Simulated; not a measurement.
Match the barriers

Saddle point of C3H11B, closed shell (C₂H₇B ([BH2][CH2][CH3]) + CH₄ → CH₅B ([BH2][CH3]) + C₂H₆ (CC); bonds formed: B1–C7, C2–H6; bonds broken: B1–C2, H6–C7), PBE0-D4/def2-TZVP structure:

```xyz
15
angstrom
B -0.4621 1.0234 -0.0978
C 0.4016 0.0032 1.0433
C -0.0119 -1.4581 1.1111
H -1.6141 0.7204 0.0043
H -0.0916 2.1470 0.0762
H 0.3946 0.1753 -0.4065
C 0.0197 0.5830 -1.7344
H 0.0632 0.5418 1.9290
H 1.4934 0.1054 1.0409
H 0.3161 -2.0195 0.2308
H 0.4149 -1.9542 1.9860
H -1.0987 -1.5484 1.1670
H -0.6037 1.3146 -2.2454
H -0.2767 -0.4093 -2.0793
H 1.0555 0.7754 -2.0253
```

Computed with an electronic-structure code (basis: def2-TZVPP, with def2-QZVPP for the basis limit); correlated methods freeze the cores. Extrapolation: Hartree–Fock as exp(−7.88 √X), correlation as X^−2.97. Four methods, as single points on the PBE0-D4 structures, gave these electronic barriers from the start structure: 1.032, 1.186, 1.725, 2.431 eV.

(1) The methods were, in alphabetical order, BHLYP-D4, HF, PBE-D4, PBE0-D4. Which gave which? (Judge from chemistry; the calculation decides.)

T1 diagnostic: at most 0.009.

## Answers

(1) The calculation gives: PBE-D4 1.032; PBE0-D4 1.186; BHLYP-D4 1.725; HF 2.431 eV. For comparison, CCSD(T) at an estimated basis limit (MP2 extrapolated from triple and quadruple zeta, plus CCSD(T) − MP2 in triple zeta) gives 1.449 eV.

Labels in which every atom is bracketed show which atoms are joined, not bond orders.

For scale, one of the runs: CCSD(T)/def2-TZVPP, 278 basis functions, launched by `dft run in.yaml --threads 4 --pin off --events-out ev --progress --plain --max-ram 9574MiB`. Hardware: 4 CPU threads of an Arm Neoverse V1, shared host. Wall time 3.1 min; peak host memory 8.1 GiB.
